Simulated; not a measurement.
Results of a calculation; reference values are marked as such.
All-electron atom: Ge3+ in [Ar] 3d10 4s1.

Code: a radial shooting solver on a logarithmic mesh with Libxc functionals. Model: scalar-relativistic Kohn-Sham, PBE, spin-polarised, spherical densities, finite nucleus; open shells are filled with parallel spins first; Fermi nuclear charge, rms radius 4.0742 fm.

Energy parts (hartree):
part                       energy
total                 -2096.71473
kinetic                2134.74687
electron-nucleus      -5017.26801
Hartree                 864.49654
exchange-correlation    -78.69013

Orbitals (lengths in bohr, moments of r in powers of bohr; r(max) is where P^2 peaks; r(90%) holds 90 % of the orbital's charge):
| orbital | occ. | eigenvalue (hartree) | r(90%) | r(max) | <r^2> |
|---|---|---|---|---|---|
| 1s up | 1 | -404.0836 | 0.0840 | 0.03073 | 0.002973 |
| 1s down | 1 | -404.0805 | 0.0840 | 0.03073 | 0.002973 |
| 2s up | 1 | -51.66270 | 0.325 | 0.1760 | 0.05203 |
| 2s down | 1 | -51.66146 | 0.325 | 0.1760 | 0.05203 |
| 2p up | 3 | -45.30493 | 0.300 | 0.1412 | 0.04135 |
| 2p down | 3 | -45.30337 | 0.300 | 0.1412 | 0.04135 |
| 3s up | 1 | -7.44283 | 0.934 | 0.5424 | 0.4495 |
| 3s down | 1 | -7.43835 | 0.933 | 0.5424 | 0.4487 |
| 3p up | 3 | -5.49999 | 0.995 | 0.5432 | 0.4924 |
| 3p down | 3 | -5.49436 | 0.992 | 0.5432 | 0.4907 |
| 3d up | 5 | -2.32285 | 1.23 | 0.5036 | 0.6717 |
| 3d down | 5 | -2.31229 | 1.22 | 0.5032 | 0.6598 |
| 4s up | 1 | -1.51286 | 2.70 | 1.621 | 3.850 |
| 4s down | 0 | -1.45463 | 2.69 | 1.617 | 3.821 |

The highest occupied level is 4s up at -41.167 eV. The electron density at the nucleus is 3.208e+04 e/bohr^3 (large components only). The density falls to 0.001 e/bohr^3 at r = 3.04 bohr.

Cost: the run behind this took 0.17 s of wall time on one thread (processor not recorded).
